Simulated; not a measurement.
Consider the formal exchange of groups at the Al–C bond: `C#[C][AlH][CH3]` + `COC[SiH2]F` → `[CH3][AlH][CH2][SiH2]F` + `C#COC`.

Isolated molecules relaxed with PBE0-D4/def2-TZVP; ΔE leaves out vibrations. CCSD(T)/CBS is the MP2 limit (def2-TZVPP, def2-QZVPP) plus CCSD(T) − MP2 in def2-TZVPP, frozen cores. This one scheme is used for every species. Functionals use def2-TZVPP. B3LYP here is the variant with VWN-RPA as its local correlation; programs differ in this. One conformer a species, not always the lowest.

(1) Is it downhill or uphill in electronic energy at CCSD(T)/CBS, and by how much? (Estimate.)

(2) What do these levels give: PBE0-D4, ωB97X-V, ωB97M-V, PBE, r2SCAN, PBE0, B3LYP, SCS-MP2/def2-TZVPP, CCSD/def2-TZVPP, HF/def2-QZVPP, SCS-MP2/def2-QZVPP, HF/CBS(def2)? (An estimate is asked.)

Largest T1 diagnostic among the species: 0.012.

Results:

(1) Computed: Uphill: ΔE = +26.9 kJ/mol.

(2) The program gave: PBE0-D4 10.1, ωB97X-V 19.8, ωB97M-V 19.2, PBE 9.8, r2SCAN 14.8, PBE0 10.2, B3LYP 20.5, SCS-MP2/def2-TZVPP 28.7, CCSD/def2-TZVPP 27.8, HF/def2-QZVPP 31.2, SCS-MP2/def2-QZVPP 28.5, HF/CBS(def2) 31.1 kJ/mol.

In def2-TZVPP, CCSD(T) changes the Hartree–Fock value by −4.1 kJ/mol (the triples alone add −0.7 kJ/mol) and MP2 changes it by −8.7 kJ/mol.

Wall-clock times of runs on species here (8 to 13 atoms): PBE0-D4/def2-TZVPP single point (4 runs), 1.9 to 4.2 s each on 2 to 4 threads; PBE0-D4/def2-TZVP vibrational analysis, 1.9 min on 2 threads. They ran on various AMD EPYC, Arm Neoverse and Intel Xeon processors (where recorded). Some hosts were shared with other jobs. The program was a development build.
